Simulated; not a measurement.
Basis sets compared for Co tetraethynylporphyrin (C28H12CoN4). Total charge 0; doublet. Geometry PBE-D4/def2-SVP. The program on 2 threads of AMD EPYC 7R13 on a shared host and a share (18 GiB) of an NVIDIA H100 80GB HBM3; times are rough, and most runs start from earlier orbitals.

```xyz
45

C    -5.890   -1.603    0.080
C    -4.708   -1.278    0.063
C    -3.330   -0.903    0.044
C    -2.358   -1.910   -0.074
C    -2.695   -3.307   -0.177
C    -1.511   -3.984   -0.276
C    -0.468   -2.990   -0.231
N    -0.988   -1.713   -0.106
C     0.896   -3.318   -0.306
C     1.265   -4.691   -0.437
C     1.579   -5.871   -0.551
C     1.910   -2.346   -0.258
C     3.310   -2.678   -0.332
C     3.992   -1.495   -0.256
C     2.998   -0.459   -0.138
N     1.716   -0.980   -0.138
C     3.331    0.903   -0.039
C     4.709    1.276   -0.055
C     5.893    1.596   -0.071
C     2.359    1.911    0.074
C     2.696    3.309    0.174
C     1.511    3.986    0.269
C     0.469    2.992    0.226
N     0.989    1.714    0.106
C    -0.895    3.320    0.302
C    -1.266    4.692    0.430
C    -1.587    5.871    0.541
C    -1.909    2.347    0.259
C    -3.309    2.679    0.335
C    -3.991    1.496    0.263
C    -2.998    0.459    0.143
N    -1.715    0.981    0.140
H    -6.932   -1.890    0.093
H    -3.718   -3.696   -0.173
H    -1.332   -5.060   -0.373
H     1.855   -6.911   -0.650
H     3.697   -3.697   -0.430
H     5.071   -1.314   -0.275
H     6.936    1.879   -0.084
H     3.719    3.698    0.171
H     1.333    5.062    0.360
H    -1.869    6.909    0.640
H    -3.695    3.698    0.432
H    -5.071    1.315    0.286
Co    0.000    0.001    0.000
```

The 6-31G sets use Cartesian d functions. B3LYP takes the VWN-RPA correlation. Single mean-field runs in def2-SVP, def2-mTZVP are fitted with def2-universal-jkfit.

Binding counts from free atoms (C triplet, N quartet, H doublet, Co quartet) in the same basis, without a counterpoise term.

```csv
level,functions,energy (Eh),HOMO (eV),LUMO (eV),binding per atom (eV),wall time
r2SCAN-D4/def2-mTZVP,677,-2675.5104,-5.25,-3.37,5.56,25 s
B3LYP-D4/6-31G,341,-2675.4756,-5.28,-2.62,5.42,23 s
```

Estimate the rows for r2SCAN-D4/def2-SVP, B3LYP-D4/def2-SVP.


```tsv
level	functions	energy (Eh)	HOMO (eV)	LUMO (eV)	binding per atom (eV)	wall time
r2SCAN-D4/def2-SVP	539	-2674.0290	-5.16	-3.36	5.71	24 s
B3LYP-D4/def2-SVP	539	-2674.8818	-5.51	-2.89	5.66	13 s
```
